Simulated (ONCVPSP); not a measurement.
## terbium (Tb): ONCV pseudisation with PBE, scalar-relativistic reference atom.

* Element: Tb (Z = 65)
* Generator: ONCVPSP 4.0.1
* Type: optimised norm-conserving Vanderbilt (ONCV)
* Functional: PBE
* Relativity: scalar-relativistic
* Frozen core: [Kr] 4d10
* Valence charge: 19
* Reference configuration: 4f9 5s2 5p6 6s1 6p1
* Partial waves: 5s+6s: rc 2.20 bohr, ncon 4, nbas 7, qcut 4.8 1/bohr, 2 projectors; 5p+6p: rc 2.80 bohr, ncon 3, nbas 6, qcut 4 1/bohr, 3 projectors, debl 3.8 Ha; d scattering state at 0.04 Ha: rc 2.40 bohr, ncon 4, nbas 8, qcut 4.3 1/bohr, 2 projectors, debl 2.5 Ha; 4f: rc 0.80 bohr, ncon 4, nbas 9, qcut 25.7 1/bohr, 2 projectors, debl 1.1 Ha
* Local potential: polynomial inside 0.75 bohr (lpopt 5, dvloc0 0 Ha)
* Core correction: Teter function, fcfact 3.5, rcfact 1.65

All-electron outer shells of the reference configuration (PBE, scalar-relativistic, ld1.x):

| shell | level (eV) | outermost node (bohr) | outermost maximum (bohr) |
| --- | --- | --- | --- |
| 4d | -148.30 | 0.26 | 0.55 |
| 5s | -48.93 | 0.64 | 1.18 |
| 5p | -26.26 | 0.69 | 1.35 |
| 6s | -4.48 | 1.60 | 3.45 |
| 4f | -4.42 | – | 0.56 |
| 6p | -1.79 | 1.94 | 4.71 |

(1) Does the generator finish with these settings?

## Answers

(1) No. ONCVPSP 4.0.1 stopped with "sratom123: lschfb convergence ERROR n,l,iter= 4 3 4": the all-electron bound-state solver failed for one shell.

Time and hardware: the ONCVPSP run behind this lasted 0.05 s of wall time on one thread (processor not recorded).
